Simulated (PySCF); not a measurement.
**Finite-field polarisability of K⁻ (potassium, charge -1)**

[Ar] 4s2, closed-shell 1S. Calculation: PySCF 2.14, in def2-TZVPPD (6s5p3d, 36 functions); no relativity, point nucleus. Frozen: [Ne]. Energy changes in a uniform field (μhartree):

```tsv
axis	F (au)	HF	MP2	CCSD	CCSD(T)
x	0.00046	-99.647	-73.811	-79.164	-78.637
x	0.00092	-398.023	-295.049	-316.228	-314.086
```

Question: Derive α along x at CCSD(T) from the two fields.

Answer: With ΔE = −αF²/2 − γF⁴/24, α = −(16 ΔE(F) − ΔE(2F))/(6F²) = 743.6 bohr³.

Question: And the mean polarisability at each level?

Answer: HF 942.3, MP2 697.8, CCSD 748.6, CCSD(T) 743.6 bohr³.

The polarisability of an anion needs two sets of diffuse s and p functions; this basis lacks them, so these values show the method and not the converged property.
